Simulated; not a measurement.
Reactions of `[CH3][Sb]([CH3])[SH]`.

Computed with an electronic-structure code on PBE0-D4/def2-TZVP structures; ΔE is electronic, products minus reactants. CBS: MP2 limit from def2 TZ/QZ plus the TZ coupled-cluster correction, frozen cores. This one scheme is used for every species. DFT in def2-TZVPP. B3LYP here is the variant with VWN-RPA as its local correlation; programs differ in this. def2 core potentials past Kr. For Br, Ge, In, Sb, Sc, Se outer-core shells are correlated without core-valence functions, which leaves a few kJ/mol of doubt a bond. Scalar relativity is left out up to krypton. Each species was taken in one conformer, which may not be the lowest.

```json
{"reaction": "`[CH3][Sb]([CH3])[SH]` + `NB1C[SiH2]1` → `[CH3][Sb]([NH2])[SH]` + `CB1C[SiH2]1`", "CCSD/CBS(def2) (kJ/mol)": "114", "B3LYP-D4 (kJ/mol)": "113", "HF/CBS(def2) (kJ/mol)": "120", "CCSD(T)/CBS(def2) (kJ/mol)": "111"}
{"reaction": "`[CH3][Sb]([CH3])[SH]` + `[OH][Ge]([OH])([OH])[SiH3]` → `[CH3][Sb]([SiH3])[SH]` + `[CH3][Ge]([OH])([OH])[OH]`", "CCSD/CBS(def2) (kJ/mol)": "-35", "B3LYP-D4 (kJ/mol)": "-31", "HF/CBS(def2) (kJ/mol)": "-36", "CCSD(T)/CBS(def2) (kJ/mol)": "-34"}
{"reaction": "`[CH3][Sb]([CH3])[SH]` + `[Cl][InH][SeH]` → `C[Se][InH][Cl]` + `[CH3][SbH][SH]`", "CCSD/CBS(def2) (kJ/mol)": "42", "B3LYP-D4 (kJ/mol)": "35", "HF/CBS(def2) (kJ/mol)": "36", "CCSD(T)/CBS(def2) (kJ/mol)": "42"}
{"reaction": "`[CH3][Sb]([CH3])[SH]` + `N[SiH3]` → `CN[SiH3]` + `[CH3][SbH][SH]`", "CCSD/CBS(def2) (kJ/mol)": "76", "B3LYP-D4 (kJ/mol)": "67", "HF/CBS(def2) (kJ/mol)": "58", "CCSD(T)/CBS(def2) (kJ/mol)": "78"}
{"reaction": "`[CH3][Sb]([CH3])[SH]` + `[OH][InH][Br]` → `[CH3][SbH][CH3]` + `[OH][In]([SH])[Br]`", "CCSD/CBS(def2) (kJ/mol)": "-26", "B3LYP-D4 (kJ/mol)": "-24", "HF/CBS(def2) (kJ/mol)": "-33", "CCSD(T)/CBS(def2) (kJ/mol)": "-25"}
{"reaction": "`[CH3][Sb]([CH3])[SH]` + `N=CF` → `C/N=C\\F` + `[CH3][SbH][SH]`", "CCSD/CBS(def2) (kJ/mol)": "56", "B3LYP-D4 (kJ/mol)": "46", "HF/CBS(def2) (kJ/mol)": "41", "CCSD(T)/CBS(def2) (kJ/mol)": "58"}
{"reaction": "`[CH3][Sb]([CH3])[SH]` + `C[S][Ge][OH]` → `C[O][Ge][S]C` + `[CH3][SbH][SH]`", "CCSD/CBS(def2) (kJ/mol)": "95", "B3LYP-D4 (kJ/mol)": "80", "HF/CBS(def2) (kJ/mol)": "75", "CCSD(T)/CBS(def2) (kJ/mol)": "96"}
{"reaction": "`[CH3][Sb]([CH3])[SH]` + `N=C(O)O` → `[CH3][SbH][SH]` + `CN=C(O)O`", "CCSD/CBS(def2) (kJ/mol)": "64", "B3LYP-D4 (kJ/mol)": "56", "HF/CBS(def2) (kJ/mol)": "52", "CCSD(T)/CBS(def2) (kJ/mol)": "65"}
{"reaction": "`[CH3][Sb]([CH3])[SH]` + `[F][Sc]([F])[O][SiH3]` → `[CH3][Sb]([SiH3])[SH]` + `C[O][Sc]([F])[F]`", "CCSD/CBS(def2) (kJ/mol)": "163", "B3LYP-D4 (kJ/mol)": "145", "HF/CBS(def2) (kJ/mol)": "172", "CCSD(T)/CBS(def2) (kJ/mol)": "160"}
{"reaction": "`[CH3][Sb]([CH3])[SH]` + `BO[SiH](O)F` → `[CH3][SbH][SH]` + `CBO[SiH](O)F`", "CCSD/CBS(def2) (kJ/mol)": "-22", "B3LYP-D4 (kJ/mol)": "-28", "HF/CBS(def2) (kJ/mol)": "-32", "CCSD(T)/CBS(def2) (kJ/mol)": "-20"}
```

Largest T1 diagnostic: 0.016, for `C[O][Sc]([F])[F]`.

Wall times of runs on species here (5 to 12 atoms): PBE0-D4/def2-TZVPP single point (25 runs), 0.6 to 7.5 s each on 2 to 4 threads; B3LYP-D4/def2-TZVPP single point (25 runs), 0.85 to 9.5 s each on 2 to 4 threads; PBE0-D4/def2-TZVP relaxation (25 runs), 4 to 66 s each on 2 to 4 threads, plus one NVIDIA H100 GPU for 3 of the runs; CCSD(T)/def2-TZVPP single point (25 runs), 3 s to 7.4 min each on 2 to 4 threads, plus one NVIDIA H100 GPU for 3 of the runs; PBE0-D4/def2-TZVP vibrational analysis (17 runs), 15 s to 3.3 min each on 2 to 4 threads. They ran on various AMD EPYC, Arm Neoverse and Intel Xeon processors (where recorded). Some hosts and some GPUs were shared, so the times are rough. The program was a development build.
